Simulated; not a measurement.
Consider the formal exchange of groups at a Te–Al bond: `[CH3][Al]([CH3])[TeH]` + `[CH3][GeH3]` → `[GeH3][CH2][TeH]` + `[CH3][AlH][CH3]`.

Program: an electronic-structure code. Geometries: PBE0-D4/def2-TZVP. ΔE: electronic, gas phase. CCSD(T)/CBS is the MP2 limit (def2-TZVPP, def2-QZVPP) plus CCSD(T) − MP2 in def2-TZVPP, frozen cores. Functionals use def2-TZVPP. Elements past krypton have def2 core potentials. For Ge, Te outer-core shells are correlated without core-valence functions, which leaves a few kJ/mol of doubt a bond. Scalar relativity is left out up to krypton.

`[CH3][Al]([CH3])[TeH]`:

Z-matrix (Å, degrees):
```
C
Al 1 1.950
H 1 1.095 2 110.7
H 1 1.095 2 110.3 3 -117.9
H 1 1.092 2 113.0 3 121.4
C 2 1.951 1 123.5 3 52.8
Te 2 2.542 1 119.9 3 -127.4
H 6 1.092 2 113.1 1 177.7
H 6 1.095 2 110.6 1 56.5
H 6 1.095 2 110.5 1 -61.4
H 7 1.657 2 91.7 1 0.5
```

`[CH3][GeH3]`:

Cartesian coordinates in Å:
```
C 0.340 -0.336 -0.919
Ge -0.301 0.298 0.813
H -0.492 -0.439 -1.616
H 1.060 0.368 -1.337
H 0.826 -1.307 -0.810
H -0.991 1.665 0.662
H 0.872 0.448 1.798
H -1.314 -0.697 1.408
```

`[GeH3][CH2][TeH]`:

Z-matrix (Å, degrees):
```
Ge
C 1 1.959
H 1 1.538 2 109.2
H 1 1.537 2 109.7 3 120.0
H 1 1.537 2 109.7 3 -120.0
Te 2 2.144 1 111.3 3 -179.1
H 2 1.089 1 109.6 3 -59.1
H 2 1.089 1 109.5 3 61.1
H 6 1.660 2 94.1 1 -178.9
```

`[CH3][AlH][CH3]`:

Cartesian coordinates in Å:
```
C -0.804 -0.651 1.383
Al -0.448 -0.274 -0.501
C 1.085 0.806 -1.047
H 0.072 -1.096 1.868
H -1.652 -1.321 1.539
H -1.010 0.279 1.927
H -1.424 -0.838 -1.630
H 1.726 1.104 -0.213
H 1.705 0.271 -1.774
H 0.750 1.720 -1.552
```

```
             level  ΔE (kJ/mol)  difference from CCSD(T)/CBS
         r2SCAN-D4        179.9                          9.0
           PBE0-D4        178.9                          8.0
           ωB97X-V        170.3                         -0.6
           ωB97M-V        171.9                          1.0
            B2PLYP        173.1                          2.2
               PBE        175.2                          4.3
            r2SCAN        179.9                          9.0
     HF/def2-TZVPP        179.7                          8.8
    MP2/def2-TZVPP        173.7                          2.8
SCS-MP2/def2-TZVPP        168.5                         -2.4
   CCSD/def2-TZVPP        171.5                          0.6
     HF/def2-QZVPP        177.8                          6.9
    MP2/def2-QZVPP        173.3                          2.4
      HF/CBS(def2)        177.5                          6.6
     MP2/CBS(def2)        174.2                          3.3
    CCSD/CBS(def2)        172.0                          1.1
       CCSD(T)/CBS        170.9                            0
```

Largest T1 diagnostic among the species: 0.011.

From PBE to PBE0 (25 % exact exchange), in def2-TZVPP and without D4, ΔE moves by +4.3 kJ/mol. In def2-TZVPP, CCSD(T) changes the Hartree–Fock value by −9.3 kJ/mol (the triples alone add −1.0 kJ/mol) and MP2 changes it by −6.0 kJ/mol.

CCSD(T)/CBS has its own doubt, a few kJ/mol and more with outer-core shells, so smaller differences from it don't rank the levels.

Wall times of runs on species here (8 to 11 atoms): PBE0-D4/def2-TZVPP single point (4 runs), 2.5 to 3 s each; wB97X-V/def2-TZVPP single point (4 runs), 6.5 to 8.5 s each; B97M-V/def2-TZVPP single point (3 runs), 8 to 9.5 s each; PBE0-D4/def2-TZVP relaxation (4 runs), 9.5 to 20 s each; MP2/def2-QZVPP single point (4 runs), 18 to 20 s each; CCSD(T)/def2-TZVPP single point (4 runs), 32 s to 3 min each. They ran on 2 to 4 threads of Arm Neoverse V1 (where recorded). Some hosts were shared with other jobs. The program was a development build.
